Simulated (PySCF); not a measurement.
Ce(III) with different ligands

Computed with PySCF 2.14.0, PBE0, def2-SVP on the ligands, density fitting, scalar-relativistic core potentials, no spin-orbit coupling, vacuum. The metal has lcecp-1-SVP with ECP47. Each complex is relaxed within the symmetry of a template of the same shape. Distances are means of the shortest metal–ligand contacts, charges and spins Mulliken's; removal energies are rigid, with the ligand's formal charge and no counterpoise, so too large; for an anion taken off a cation in vacuum most of it is the attraction of opposite charges, and multiply charged cations can part far more cheaply with an electron moved from ligand to metal. lcecp potentials hold a fixed number of 4f electrons in the core, out of states, spins and gaps. Ligands: NC cyanide bound by N.

```
   complex  point group  M–first ligand (Å)  charge on M (e)  removal of one first-named ligand (eV)  strongest infrared band, degenerate modes summed (cm⁻¹)  unstable modes (below −25 cm⁻¹)
[Ce(OH)2]+          C2v               2.050             1.48                                   16.97                                                      554                                0
[Ce(CN)2]+          C2v               2.360             1.67                                   13.04                                                     2264                                0
```

(1) Order these by the energy to remove one first-named ligand, lowest first.
A. [Ce(NH2)2]+
B. [CeCl2]+
C. [CeH2]+
D. [CeBr2]+
E. [Ce(NC)2]+

(2) What else do they give?

Moved off a saddle point of the template and relaxed again: [Ce(NH2)2]+. One start shape was tried for each, so a minimum needn't be the lowest isomer.

Answers

(1) D (13.16), E (13.21), B (14.21), C (14.98), A (16.39).

(2) 
```json
{"complex": "[Ce(NH2)2]+", "point group": "C2v", "M–first ligand (Å)": "2.171", "charge on M (e)": "1.29", "removal of one first-named ligand (eV)": "16.39", "strongest infrared band, degenerate modes summed (cm⁻¹)": "630", "unstable modes (below −25 cm⁻¹)": "0"}
{"complex": "[CeBr2]+", "point group": "C2v", "M–first ligand (Å)": "2.629", "charge on M (e)": "1.33", "removal of one first-named ligand (eV)": "13.16", "strongest infrared band, degenerate modes summed (cm⁻¹)": "269", "unstable modes (below −25 cm⁻¹)": "0"}
{"complex": "[CeCl2]+", "point group": "C2v", "M–first ligand (Å)": "2.483", "charge on M (e)": "1.36", "removal of one first-named ligand (eV)": "14.21", "strongest infrared band, degenerate modes summed (cm⁻¹)": "386", "unstable modes (below −25 cm⁻¹)": "0"}
{"complex": "[Ce(NC)2]+", "point group": "C2v", "M–first ligand (Å)": "2.209", "charge on M (e)": "1.68", "removal of one first-named ligand (eV)": "13.21", "strongest infrared band, degenerate modes summed (cm⁻¹)": "2054", "unstable modes (below −25 cm⁻¹)": "0"}
{"complex": "[CeH2]+", "point group": "C2v", "M–first ligand (Å)": "2.003", "charge on M (e)": "1.28", "removal of one first-named ligand (eV)": "14.98", "strongest infrared band, degenerate modes summed (cm⁻¹)": "1581", "unstable modes (below −25 cm⁻¹)": "0"}
```

Run times: 28 timed runs behind this (inputs of 3 to 7 atoms) needed 0.2 to 68 s of wall time each (median 11 s), on 2 threads of various AMD EPYC, Arm Neoverse and Intel Xeon processors. The hosts were shared, so the times are rough.
